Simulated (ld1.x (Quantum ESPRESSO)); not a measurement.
Logarithmic derivatives: oxygen (O), ultrasoft

oxygen (O), ultrasoft, made with ld1.x (Quantum ESPRESSO) 7.5 (PBEsol, scalar-relativistic). Core [He], reference 2s2 2p4. Waves: 2s (bound): rcut 0.50, rcutus 0.70 bohr; 2s channel at -0.5 Ry: rcut 0.50, rcutus 0.70 bohr; 2p (bound): rcut 1.65, rcutus 2.05 bohr; 2p channel at 2.95 Ry: rcut 1.65, rcutus 2.05 bohr. Local part: all-electron potential smoothed inside 0.85 bohr (lloc = -1). Core correction: none. Augmentation charge: PSQ, radius 0.40 bohr.

The phase is arctan(r·u′/u) with u = r·R(r), unwrapped; energies in Ry, scanned from -4 to 5 Ry. A pole is an energy at which the radial function vanishes at the test radius. The pseudo phase is shifted by a multiple of π to meet the all-electron one at the reference energy, and phase errors are pseudo minus all-electron; the curves can meet again beyond the range given. Levels narrower than the energy grid can be missing from the lists of poles.

Q: For each channel, where are the poles, and over which energies does the pseudopotential scatter like the atom?

A:

| channel | radius (bohr) | reference energy (Ry) | poles, all-electron | poles, pseudo | unbroken range about the reference energy with phases within 0.05 rad | phase error 1 Ry above the reference energy (rad) |
| --- | --- | --- | --- | --- | --- | --- |
| s | 2.26 | -1.75 | -1.50 | -1.50 | the whole range | -0.000 |
| p | 2.26 | -0.66 | -0.32 | -0.32 | the whole range | -0.002 |

Phases in the p channel:

```csv
E (Ry),all-electron,pseudo
-4.00,1.343,1.342
-3.76,1.335,1.334
-3.52,1.326,1.325
-3.28,1.316,1.315
-3.04,1.304,1.303
-2.80,1.290,1.290
-2.56,1.274,1.273
-2.32,1.254,1.253
-2.08,1.228,1.227
-1.84,1.193,1.191
-1.60,1.141,1.139
-1.36,1.052,1.050
-1.12,0.860,0.858
-0.88,0.196,0.194
-0.64,-1.100,-1.100
-0.40,-1.510,-1.511
-0.16,-1.660,-1.661
0.08,-1.746,-1.748
0.32,-1.811,-1.813
0.56,-1.871,-1.873
0.80,-1.933,-1.936
1.04,-2.006,-2.009
1.28,-2.099,-2.103
1.52,-2.227,-2.232
1.76,-2.418,-2.423
2.00,-2.710,-2.715
2.24,-3.124,-3.129
2.48,-3.571,-3.573
2.72,-3.915,-3.916
2.96,-4.141,-4.141
3.20,-4.287,-4.287
3.44,-4.387,-4.388
3.68,-4.459,-4.460
3.92,-4.514,-4.515
4.16,-4.556,-4.559
4.40,-4.591,-4.594
4.64,-4.620,-4.624
4.88,-4.645,-4.649
```

The calculation behind this took 2.4 s (wall time) on one thread (processor not recorded).
